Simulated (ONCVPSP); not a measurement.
## Before and after: ONCV potential for Th

| Quantity | Value |
| --- | --- |
| Element | Th (Z = 90) |
| Generator | ONCVPSP 4.0.1 |
| Type | optimised norm-conserving Vanderbilt (ONCV) |
| Functional | PBE |
| Relativity | scalar-relativistic |
| Frozen core | [Xe] 4f14 5d10 |
| Valence charge | 12 |
| Reference configuration | 6s2 6p6 6d2 7s1.75 7p0.25 |
| Partial waves | 6s+7s: rc 2.25 bohr, ncon 3, nbas 6, qcut 5.7 1/bohr, 2 projectors; 6p+7p: rc 3.35 bohr, ncon 5, nbas 9, qcut 3.2 1/bohr, 3 projectors, debl 0.4 Ha; 6d: rc 3.40 bohr, ncon 4, nbas 9, qcut 4.5 1/bohr, 3 projectors, debl 0.9 Ha; f scattering state at 0.11 Ha: rc 3.40 bohr, ncon 5, nbas 9, qcut 3.7 1/bohr, 2 projectors, debl 2.2 Ha |
| Local potential | polynomial inside 2.15 bohr (lpopt 5, dvloc0 0 Ha) |
| Core correction | Teter function, fcfact 3.5, rcfact 1.75 |

In the f channel the program set the typed energies aside and used -0.152, 2.048 Ha.

Change: local potential polynomial inside 2.15 bohr (lpopt 5, dvloc0 -2 Ha).

Cutoffs: the cutoffs (Ha) at which the residual kinetic energy of the hardest occupied pseudo-wave falls to 1 and 0.1 mHa per electron; they do not see the model core or the augmentation charge, which bear on the density cutoff. Errors are all-electron minus pseudo energies relative to the spin-unpolarised reference configuration.

Predict the effect on cutoff, ghosts and configuration errors.

The potential gets neither clearly harder nor softer (11 Ha and 13 Ha → 11 Ha and 13 Ha); the lowest positive-energy flag moves from s at 120.8 eV to s at 37.0 eV; the errors of the 4 common tests hardly move; the range in which the s phases agree narrows (upper end 4.2 → 1.0); neither file shows a bound ghost.

| quantity | base | changed |
| --- | --- | --- |
| cutoff, loose | 11 Ha | 11 Ha |
| cutoff, tight | 13 Ha | 13 Ha |
| bound ghosts | none | none |
| GHOST(+) flags under 300 eV | s at 120.8 eV | s at 37.0 eV, f at 75.2 eV, p at 107.8 eV |
| error for 6s2 6p6 6d2 7s2 7p0, meV [ΔE -0.80 eV] | -0.1 | -0.1 |
| error for 6s2 6p6 6d2 7s1 7p0, meV [ΔE 6.09 eV] | -6.5 | -6.5 |
| error for 6s2 6p6 6d2 7s0 7p0, meV [ΔE 18.27 eV] | -47 | -47 |
| error for 6s2 6p6 6d2 7s1 7p1, meV [ΔE 2.46 eV] | -2.7 | -2.7 |
| s: phases at 2.29 bohr within 0.05 rad from the reference energy up to (Ha; the scan ends near 5) | 4.2 | 1.0 |
| p: phases at 3.39 bohr within 0.05 rad from the reference energy up to (Ha; the scan ends near 5) | 2.8 | 2.6 |
| d: phases at 3.45 bohr within 0.05 rad from the reference energy up to (Ha; the scan ends near 5) | 3.6 | 3.6 |
| f: phases at 3.45 bohr within 0.05 rad from the reference energy up to (Ha; the scan ends near 5) | 0.1 | 0.2 |
| rms error of d²Exc/dni dnj with the model core, mHa | 2.05 | 2.05 |

Base: The cutoffs count occupied waves only; projector 2 of the f channel, the hardest unoccupied one, needs 37 Ha at the loose tolerance. Changed file: The cutoffs count occupied waves only; projector 2 of the f channel, the hardest unoccupied one, needs 37 Ha at the loose tolerance.

Of two timed runs behind this, the shorter needed 8.3 s of wall time and the longer 8.9 s, on one thread (processor not recorded).
